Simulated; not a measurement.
Results of a calculation; reference values are marked as such.
Problem. These are the eigenvalues of the occupied orbitals of an atom or ion with whole-number occupations (eV). Code: a radial shooting solver on a logarithmic mesh with Libxc functionals. Model: Dirac Kohn-Sham, Slater X-alpha with alpha = 0.694, spin-unpolarised, spherical densities, finite nucleus; Fermi nuclear charge, rms radius of each element as measured or else 0.836 A^(1/3) + 0.57 fm.

| orbital | eigenvalue |
|---|---|
| 1s1/2 | -160236.8 |
| 2s1/2 | -36791.55 |
| 2p1/2 | -35964.58 |
| 2p3/2 | -29061.54 |
| 3s1/2 | -14018.12 |
| 3p1/2 | -13676.17 |
| 3p3/2 | -11872.40 |
| 3d3/2 | -11401.60 |
| 3d5/2 | -11045.80 |

Which element is it, and in what charge state? The configuration may be excited. Open shells, if any, are shared by 2j + 1.

Solution. Z = 103, lawrencium, charge +81: Lr81+ in [Ar] 3d4. The list shows which subshells hold electrons but not how many an open one holds; the 1s level, -5888.6 hartree, gives Z - s = 108.5 by -(Z - s)^2/2, which with screening and relativity narrows Z to a few neighbours, and the depths of the outer levels then fix element, charge and occupations together.

Cost: the run behind this needed 0.04 s of wall time on one thread (processor not recorded).
